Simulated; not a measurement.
Species: Md93+. Configuration: [He] 2s2 2p4.

All-electron calculation, Dirac Kohn-Sham, BLYP, spin-unpolarised, spherical densities, finite nucleus; open shells fill j = l - 1/2 first; Fermi nuclear charge, rms radius 5.89 fm (estimated from 0.836 A^(1/3) + 0.57 fm). Program: a radial shooting solver on a logarithmic mesh with Libxc functionals.

Energy parts (eV):
| part | energy |
|---|---|
| total | -555486.54 |
| kinetic | 799452.98 |
| electron-nucleus | -1374011.19 |
| Hartree | 24094.17 |
| exchange-correlation | -5022.50 |

Orbitals (lengths in bohr, moments of r in powers of bohr; <r^-3> diverges for s and p1/2):
1s1/2: occ. 2; eigenvalue (eV) -157413.8; <r> 0.01179; small-component weight 1.59e-01
2s1/2: occ. 2; eigenvalue (eV) -38884.22; <r> 0.04771; small-component weight 3.96e-02
2p1/2: occ. 2; eigenvalue (eV) -38287.51; <r> 0.03789; small-component weight 3.96e-02
2p3/2: occ. 2; eigenvalue (eV) -31816.89; <r> 0.04886; <r^-3> 52870; small-component weight 3.26e-02

The highest occupied level is 2p3/2 at -31817 eV. Summed over all electrons, <r^2> = 0.01541 bohr^2, which gives a Langevin (diamagnetic) susceptibility term of -0.0122 x 10^-6 cm^3/mol.

Timing: the run behind this took 0.03 s of wall time on one thread (processor not recorded).
